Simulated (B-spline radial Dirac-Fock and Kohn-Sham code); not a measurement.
**Scattering functions of Bk⁷⁺**

System: berkelium as Bk⁷⁺, [Rn] 5f4.

The run's input, task.json:

```json
{"items": [{
  "Z": 97,
  "q": 7,
  "cfg": [[1, 0, 2], [2, 0, 2], [2, 1, 6], [3, 0, 2], [3, 1, 6], [3, 2, 10], [4, 0, 2], [4, 1, 6], [4, 2, 10], [4, 3, 14], [5, 0, 2], [5, 1, 6], [5, 2, 10], [5, 3, 4], [6, 0, 2], [6, 1, 6]],
  "A": 247,
  "rrms": 5.8153,
  "do": ["scatter"],
  "s": [0.0, 0.05, 0.1, 0.15, 0.2, 0.25, 0.3, 0.35, 0.4, 0.45, 0.5, 0.6, 0.7, 0.8, 0.9, 1.0, 1.1, 1.2, 1.4, 1.6, 1.8, 2.0, 2.5, 3.0, 3.5, 4.0, 5.0, 6.0],
  "pz": [0, 0.1, 0.2, 0.3, 0.4, 0.5, 0.6, 0.8, 1.0, 1.2, 1.4, 1.6, 1.8, 2.0, 2.5, 3.0, 4.0, 5.0, 7.0, 10.0, 15.0, 20.0, 30.0, 40.0, 60.0, 100.0],
  "hv_scatter": [1000, 5000, 8047.8, 17479.3, 30000, 50000, 100000, 500000]
}]}
```

Run with: `python xray_run.py task.json out`

Level of theory: relativistic Hartree-Fock (Dirac-Fock) wave functions, averaged over the configuration; a radial finite-basis atomic code. f₀ is the Fourier transform of the spherical electron density, S the Waller-Hartree incoherent function, and s = sin θ/λ. The electron scattering factor follows from the Mott-Bethe formula f_e = 0.023934 Å⁻¹·(Z − f₀)/s².

```csv
s (Å⁻¹),f₀,S,f_e (Å)
0,90.000,0.000,–
0.05,89.322,0.657,73.502
0.1,87.376,2.436,23.033
0.15,84.399,4.886,13.404
0.2,80.717,7.576,9.743
0.25,76.673,10.260,7.784
0.3,72.563,12.863,6.499
0.35,68.598,15.369,5.549
0.4,64.901,17.753,4.802
0.45,61.518,19.985,4.194
0.5,58.442,22.054,3.691
0.6,53.078,25.807,2.920
0.7,48.509,29.267,2.369
0.8,44.527,32.542,1.962
0.9,41.022,35.616,1.654
1,37.927,38.477,1.414
1.1,35.181,41.118,1.223
1.2,32.723,43.529,1.068
1.4,28.459,47.654,0.837
1.6,24.850,51.026,0.675
1.8,21.808,53.943,0.555
2,19.323,56.593,0.465
2.5,15.254,62.453,0.313
3,13.026,67.295,0.223
3.5,11.337,71.043,0.167
4,9.744,73.860,0.131
5,7.105,77.798,0.086
6,5.574,80.517,0.061
```

f₀ starts at the number of electrons, 90, and has fallen to half at s ≈ 0.79 Å⁻¹. The sum of ⟨r²⟩ over the electrons is 37.18 bohr². For an ion f_e diverges as s goes to zero, because of the net charge.

Values without a named source are computed, but for edge energies of neutral atoms, which are taken from tables.
